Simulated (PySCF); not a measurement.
A geometry optimisation on `C#CC(Cl)=C=CCl`.

Method: PBE0-D3(BJ)/def2-SVP geometry optimisation, gas phase (PySCF 2.14.0). Start geometry: GFN2-xTB. The input is one job of a driver script: a line of settings, then coordinates in Å.

Input:
```
{"job": {"xc": "PBE0", "basis": "def2-SVP", "d3": "d3bj", "grid": 2, "kind": "geom"}, "charge": 0, "multiplicity": 1}
C     -2.523823     0.774722    -0.255178
C     -1.521936     0.143686    -0.054811
C     -0.383736    -0.641973     0.213049
Cl    -0.722039    -2.231348     0.876905
C      0.844986    -0.274576    -0.036397
C      2.078190     0.075647    -0.212341
Cl     3.001667     0.891639     1.011722
H     -3.385372     1.345081    -0.438361
H      2.625624    -0.076884    -1.129767
```

Output:
```
step   0  E = -1111.02899655  max force = 0.017681
step   1  E = -1111.03057080  max force = 0.003282
step   2  E = -1111.03060755  max force = 0.000595
step   3  E = -1111.03061470  max force = 0.000478
step   4  E = -1111.03061640  max force = 0.000220
optimisation converged
```

Energies in Eh; «max force» is the largest Cartesian gradient component in Eh/bohr.

Question: Give the first gradient maximum in eV/Å.

Answer: With 1 Eh/bohr = 51.422 eV/Å, 0.909 eV/Å.

Question: How much energy does the optimisation release, in kcal/mol?

Answer: E(step 0) − E(last step) = 0.001620 Eh, which is 1.0 kcal/mol.

Summary of the converged run: final energy -1111.03062 Eh after 4 steps; dipole 1.52 D.

Question: Where do the atoms end?

Answer: 0.045 Å rms from the input after alignment:
```
atom  x, y, z in Å
C1    -2.5727    0.7922   -0.1800
C2    -1.5878    0.1214    0.0432
C3    -0.4394   -0.6722    0.3072
Cl4   -0.7516   -2.2712    0.9448
C5     0.7970   -0.2715    0.0981
C6     2.0202    0.1273   -0.1181
Cl7    2.9797    0.9459    1.0672
H8    -3.4447    1.3891   -0.3760
H9     2.5335   -0.0272   -1.0728
```

The run took 19 s on one thread, AMD EPYC 9R45 (x86_64) (shared host), and the process peaked at 0.57 GiB of memory.
Labels such as C1 count atoms from 1, the log's own numbers from 0.
